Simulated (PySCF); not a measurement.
Constitutional and geometric isomers with formula C5H6. Gas-phase values, no solvent. One relaxed conformer stands for each flexible species; it need not be the lowest. Strings in code marks are SMILES.

Calculation: B3LYP-D3(BJ)/def2-TZVP in PySCF 2.14.0. All candidates: neutral, multiplicity 1. B3LYP has the VWN-RPA correlation part, as in Gaussian. 

| Quantity | Value |
|---|---|
| dipole moment | 0.52 D |
| LUMO | -1.52 eV |
| HOMO | -5.13 eV |

### Question
Name which member has these values.
A) `CC1=CC=C1`
B) `C=C1C=CC1`
C) `C1=CCC=C1`
D) `C=C=C=CC`

### Answer
A, `CC1=CC=C1`. The others give `C=C1C=CC1`: 0.57 D, -0.84 eV, -6.47 eV; `C1=CCC=C1`: 0.46 D, -0.71 eV, -6.13 eV; `C=C=C=CC`: 0.78 D, -1.52 eV, -6.50 eV
